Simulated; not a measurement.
Program: an electronic-structure code.

Input file:

```yaml
crystal:
  periodic: [false, false, false]
  atoms:
    - { symbol: Si, position_ang: [-0.040399, 0.018925, 0.040547] }
    - { symbol: Si, position_ang: [0.069676, -0.110418, 2.312546] }
    - { symbol: H, position_ang: [-1.247161, -0.275476, 2.911968] }
    - { symbol: H, position_ang: [0.879812, -1.25066, 2.718725] }
    - { symbol: H, position_ang: [0.670259, 1.080862, 2.896347] }
    - { symbol: C, position_ang: [1.702062, 0.128616, -0.694616] }
    - { symbol: H, position_ang: [2.296004, -0.757941, -0.415311] }
    - { symbol: H, position_ang: [1.67123, 0.175574, -1.796174] }
    - { symbol: H, position_ang: [2.243949, 1.01953, -0.335577] }
    - { symbol: F, position_ang: [-0.90066, 1.350122, -0.452399] }
    - { symbol: C, position_ang: [-0.880297, -1.526483, -0.663159] }
    - { symbol: H, position_ang: [-1.915901, -1.631606, -0.299109] }
    - { symbol: H, position_ang: [-0.913047, -1.499677, -1.765162] }
    - { symbol: H, position_ang: [-0.329627, -2.435368, -0.368125] }
basis:
  gaussian: { orbitals: STO-3G }
hamiltonian:
  xc: pbe
  dispersion: d4
md:
  timestep: 0.5
  n_steps: 25
  ensemble: nve
  temperature: 400.0
  initial_velocities: maxwell_boltzmann
  seed: 909572
  friction: 0.001
  temperature_schedule: [{ n_steps: 10, end_temperature: 100.0 }]
```

Command:

```bash
$ dft run input.yaml --threads 1 --pin off --max-ram 2048MiB --backend cpu --events-out ev --progress --plain --runs-dir out
```

Problem. What happens when this is run?

Solution. The input was rejected before any iteration.

```
Error: invalid value for `md.friction`: only applies to ensemble: nvt_langevin or npt_langevin — drop it or switch ensemble
```

Cost: the PBE-D4/STO-3G dynamics run behind this (14 atoms in its input) lasted 0.03 s of wall time on one thread of Arm Neoverse V2. The host was shared, and the program was a development build.
